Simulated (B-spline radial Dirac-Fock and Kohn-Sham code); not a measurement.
# Form factor and incoherent scattering function of Ac⁷⁶⁺

System: actinium as Ac⁷⁶⁺, configuration [Ne] 3s2 3p1.

Input file task.json (cfg lists n, l and occupation; rrms is the nuclear radius in fm):

```json
{"items": [{
  "Z": 89,
  "q": 76,
  "cfg": [[1, 0, 2], [2, 0, 2], [2, 1, 6], [3, 0, 2], [3, 1, 1]],
  "A": 227,
  "rrms": 5.6697,
  "do": ["scatter"],
  "s": [0.0, 0.05, 0.1, 0.15, 0.2, 0.25, 0.3, 0.35, 0.4, 0.45, 0.5, 0.6, 0.7, 0.8, 0.9, 1.0, 1.1, 1.2, 1.4, 1.6, 1.8, 2.0, 2.5, 3.0, 3.5, 4.0, 5.0, 6.0],
  "pz": [0, 0.1, 0.2, 0.3, 0.4, 0.5, 0.6, 0.8, 1.0, 1.2, 1.4, 1.6, 1.8, 2.0, 2.5, 3.0, 4.0, 5.0, 7.0, 10.0, 15.0, 20.0, 30.0, 40.0, 60.0, 100.0],
  "hv_scatter": [2000, 5000, 8047.8, 10000, 20000, 30000, 100000, 500000]
}]}
```

Launch: `python xray_run.py task.json out`

Level of theory: relativistic Hartree-Fock (Dirac-Fock) wave functions, averaged over the configuration; a radial finite-basis atomic code. f₀ is the Fourier transform of the spherical electron density, S the Waller-Hartree incoherent function, and s = sin θ/λ. The electron scattering factor follows from the Mott-Bethe formula f_e = 0.023934 Å⁻¹·(Z − f₀)/s².

```
s (Å⁻¹)      f₀      S  f_e (Å)
      0  13.000  0.000        –
   0.05  12.998  0.003  727.612
    0.1  12.993  0.011  181.916
   0.15  12.983  0.024   80.862
    0.2  12.970  0.043   45.492
   0.25  12.953  0.068   29.122
    0.3  12.933  0.097   20.229
   0.35  12.909  0.132   14.867
    0.4  12.881  0.171   11.386
   0.45  12.850  0.216    9.000
    0.5  12.816  0.265    7.294
    0.6  12.736  0.377    5.070
    0.7  12.644  0.505    3.730
    0.8  12.539  0.649    2.859
    0.9  12.422  0.806    2.263
      1  12.294  0.975    1.836
    1.1  12.156  1.154    1.520
    1.2  12.009  1.341    1.280
    1.4  11.690  1.731    0.944
    1.6  11.344  2.133    0.726
    1.8  10.980  2.534    0.576
      2  10.604  2.925    0.469
    2.5   9.652  3.826    0.304
      3   8.746  4.598    0.213
    3.5   7.929  5.264    0.158
      4   7.215  5.859    0.122
      5   6.052  6.927    0.079
      6   5.118  7.869    0.056
```

f₀ starts at the number of electrons, 13, and has fallen to half at s ≈ 4.61 Å⁻¹. The sum of ⟨r²⟩ over the electrons is 0.1015 bohr². For an ion f_e diverges as s goes to zero, because of the net charge.

Values without a named source are computed, but for edge energies of neutral atoms, which are taken from tables.
